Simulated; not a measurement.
Neutral oganesson inside a hard spherical wall (all orbitals vanish at R), configuration held at [Rn] 5f14 6d10 7s2 7p6 and not refilled when levels cross. Calculated with a radial shooting solver on a logarithmic mesh with Libxc functionals: scalar-relativistic Kohn-Sham, PBE, spin-unpolarised, spherical densities, finite nucleus; Fermi nuclear charge, rms radius 6.14 fm (estimated from 0.836 A^(1/3) + 0.57 fm). Eigenvalues in eV, with the zero of energy where the potential of the charges vanishes at infinity; a dash marks a level that is unbound or too diffuse for the functional's potential to be trusted. A positive occupied level is held by the wall or, in an anion where self-interaction has pushed it up, behind a barrier. The pressure on the wall is -dE/dV.

| R (bohr) | E (hartree) | kinetic (hartree) | e(6p) | e(6d) | e(7s) | e(7p) | e(7d, empty) | e(6f, empty) | pressure (GPa) |
|---|---|---|---|---|---|---|---|---|---|
| free | -54157.1532 | 75574.454 | -111.98 | -36.095 | -27.767 | -7.114 | - | - | 0 |
| 20 | -54157.1532 | 75574.454 | -111.98 | -36.095 | -27.767 | -7.114 | - | - | < 0.0001 |
| 15 | -54157.1532 | 75574.454 | -111.98 | -36.095 | -27.767 | -7.114 | 1.001 | 2.471 | < 0.0001 |
| 10 | -54157.1530 | 75574.456 | -111.97 | -36.083 | -27.756 | -7.105 | 1.720 | 4.587 | 0.00479 |
| 7 | -54157.1429 | 75574.543 | -111.58 | -35.709 | -27.410 | -6.794 | 3.663 | 7.649 | 0.688 |
| 6 | -54157.1111 | 75574.765 | -110.84 | -34.983 | -26.755 | -6.168 | 5.577 | 9.500 | 3.84 |
| 4 | -54156.3823 | 75578.590 | -103.80 | -28.349 | -20.920 | 1.029 | 20.459 | 19.549 | 174 |
| 2 | -54123.0878 | 75714.611 | -34.897 | 41.930 | 71.658 | 140.67 | 217.88 | 118.56 | 48600 |
| 1.5 | -54027.4468 | 76046.079 | 63.811 | 166.69 | 281.57 | 418.67 | 545.42 | 284.85 | 398000 |

Run times: 9 timed runs behind this took 0.23 to 0.26 s of wall time each (median 0.25 s), on one thread (processor not recorded).
